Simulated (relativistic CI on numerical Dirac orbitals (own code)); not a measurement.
Electric-dipole transitions in Rn⁵⁹⁺

Method of calculation: Dirac-Coulomb-Breit CI, orbitals from a KLI potential per configuration, model QED, unscaled Slater integrals (own radial code, finite nucleus).

CI space (outside the closed core [Ne]): 3s²3p⁶3d⁹, 3s²3p⁵3d¹⁰, 3s3p⁶3d¹⁰, 3s²3p⁶3d⁸4s, 3s²3p⁶3d⁸4p, 3s²3p⁴3d¹⁰4s, 3s²3p⁶3d⁸4d, 3s²3p⁴3d¹⁰4p, 3s²3p⁵3d⁹4s, 3s²3p⁶3d⁸4f, 3s²3p⁴3d¹⁰4d, 3s²3p⁵3d⁹4p, 3s3p⁵3d¹⁰4s, 3s²3p⁶3d⁷4s², 3s3p⁵3d¹⁰4p, 3s²3p⁵3d⁹4d, 3s²3p⁶3d⁷4s4p, 3s3p⁶3d⁹4s, 3s3p⁵3d¹⁰4d, 3s²3p⁵3d⁹4f, 3s²3p⁶3d⁸5s, 3p⁶3d¹⁰4s, 3s²3p⁶3d⁷4p², 3s²3p⁶3d⁷4s4d, 3s²3p⁶3d⁸5p, 3s3p⁶3d⁹4p, 3s²3p⁵3d⁸4s², 3p⁶3d¹⁰4p, 3s²3p⁶3d⁷4p4d, 3s²3p⁶3d⁸5d, 3s²3p⁶3d⁸5f, 3s²3p⁵3d⁸4s4p, 3s²3p⁶3d⁸5g, 3p⁶3d¹⁰4d, 3s3p⁶3d⁹4d, 3s²3p⁶3d⁷4d². Levels of other configurations are missing.

```
λ vac (Å)                    Lower                     Upper   A (s⁻¹)  log gf  S velocity/length
   3.4775      3s²3p⁶3d⁹ ²D5/2 [1]  3s²3p⁵3d⁹4d ²F°7/2 [303]  1.07e+14    0.19               0.97
   3.4789      3s²3p⁶3d⁹ ²D5/2 [1]  3s²3p⁵3d⁹4d ²D°5/2 [302]  1.19e+14    0.11               1.00
   3.4865      3s²3p⁶3d⁹ ²D3/2 [2]  3s²3p⁵3d⁹4d ²F°5/2 [335]  1.57e+14    0.24               0.97
   3.4995      3s²3p⁶3d⁹ ²D5/2 [1]  3s²3p⁵3d⁹4d ²F°7/2 [293]  8.08e+13    0.07               0.98
   3.5102      3s²3p⁶3d⁹ ²D5/2 [1]  3s²3p⁵3d⁹4d ²P°3/2 [289]  1.33e+14   -0.01               0.95
   3.5117      3s²3p⁶3d⁹ ²D5/2 [1]  3s²3p⁵3d⁹4d ²D°5/2 [288]  1.19e+14    0.12               0.96
   3.7364      3s²3p⁶3d⁹ ²D3/2 [2]  3s²3p⁶3d⁸4f ²F°5/2 [262]  4.88e+14    0.79               0.96
   3.7446      3s²3p⁶3d⁹ ²D5/2 [1]  3s²3p⁶3d⁸4f ²D°5/2 [233]  7.02e+14    0.95               0.95
   3.7451      3s²3p⁶3d⁹ ²D5/2 [1]  3s²3p⁶3d⁸4f ²F°7/2 [232]  7.85e+14    1.12               0.96
   3.7512      3s²3p⁶3d⁹ ²D5/2 [1]  3s²3p⁶3d⁸4f ²P°3/2 [224]  6.30e+14    0.73               0.95
   3.7540      3s²3p⁶3d⁹ ²D3/2 [2]  3s²3p⁶3d⁸4f ²D°3/2 [257]  6.12e+14    0.71               0.94
   3.7564      3s²3p⁶3d⁹ ²D3/2 [2]  3s²3p⁶3d⁸4f ²F°5/2 [256]  3.19e+14    0.61               0.96
   3.7744      3s²3p⁶3d⁹ ²D3/2 [2]  3s²3p⁶3d⁸4f ²P°1/2 [250]  2.54e+14    0.04               0.95
   3.8845      3s²3p⁶3d⁹ ²D3/2 [2]  3s²3p⁶3d⁸4f ²P°1/2 [241]  6.48e+14    0.47               0.94
   3.8853      3s²3p⁶3d⁹ ²D5/2 [1]  3s²3p⁶3d⁸4f ²F°7/2 [174]  1.21e+14    0.34               0.96
   3.8869      3s²3p⁶3d⁹ ²D3/2 [2]  3s²3p⁶3d⁸4f ²D°3/2 [239]  4.83e+14    0.64               0.94
   3.8918      3s²3p⁶3d⁹ ²D3/2 [2]  3s²3p⁶3d⁸4f ²F°5/2 [238]  4.04e+14    0.74               0.96
   3.8988    3s²3p⁵3d¹⁰ ²P°3/2 [3]   3s²3p⁵3d⁹4f ²D5/2 [394]  3.30e+14    0.65               0.94
   3.8989      3s²3p⁶3d⁹ ²D5/2 [1]  3s²3p⁶3d⁸4f ²D°5/2 [173]  3.07e+14    0.62               0.94
   3.8990      3s²3p⁶3d⁹ ²D5/2 [1]  3s²3p⁶3d⁸4f ²F°7/2 [172]  2.89e+14    0.72               0.96
   3.9046    3s²3p⁵3d¹⁰ ²P°3/2 [3]   3s²3p⁵3d⁹4f ²D3/2 [393]  3.46e+14    0.50               0.96
   3.9179      3s²3p⁶3d⁹ ²D5/2 [1]  3s²3p⁶3d⁸4f ²P°3/2 [166]  2.08e+14    0.28               0.95
   3.9180    3s²3p⁵3d¹⁰ ²P°3/2 [3]   3s²3p⁵3d⁹4f ²P1/2 [386]  3.14e+14    0.16               0.95
   20.050    3s²3p⁶3d⁸4s ⁴F9/2 [6]   3s²3p⁵3d⁹4s ⁴D°7/2 [85]  4.08e+12    0.29               0.89
   29.880  3s²3p⁶3d⁸4p ²G°9/2 [12]   3s²3p⁶3d⁸4d ²H11/2 [64]  2.27e+12    0.56               1.07
   34.148    3s²3p⁶3d⁸4s ⁴F9/2 [6]   3s²3p⁶3d⁸4p ⁴F°9/2 [36]  9.45e+11    0.22               0.97
   34.179    3s²3p⁶3d⁸4s ²D5/2 [8]   3s²3p⁶3d⁸4p ²F°7/2 [40]  1.40e+12    0.29               1.03
   34.502   3s²3p⁶3d⁸4s ⁴F7/2 [13]   3s²3p⁶3d⁸4p ⁴G°9/2 [47]  1.58e+12    0.45               1.06
   34.520    3s²3p⁶3d⁸4s ⁴F9/2 [6]  3s²3p⁶3d⁸4p ⁴G°11/2 [35]  1.59e+12    0.53               1.07
   34.701   3s²3p⁶3d⁸4s ²G9/2 [19]  3s²3p⁶3d⁸4p ²H°11/2 [55]  1.57e+12    0.53               1.08
```

Terms are leading LS components. Brackets give the number of a level in order of energy, since labels repeat. The list gives strong lines, with weight on those to low levels, among the lowest 400 of 3960 levels, so that lines to higher ones, which can be the strongest, are missing. Levels whose partners in the same complex of configurations lie outside the list can be far off, and so can their lines. Rates are taken at the computed energies, electric ones in the length gauge. A velocity-to-length ratio far from 1 marks an uncertain rate.

At this charge energies of transitions that change n are usually good to better than 1 %, and those within a shell (Δn = 0) to a few per cent.

LS names give the leading component of a level, which can be under half, so a name can repeat, a term be missing and a line seem to break the LS rules.

Time and hardware: the run behind this took 3.4 s of wall time on one thread (processor not recorded).
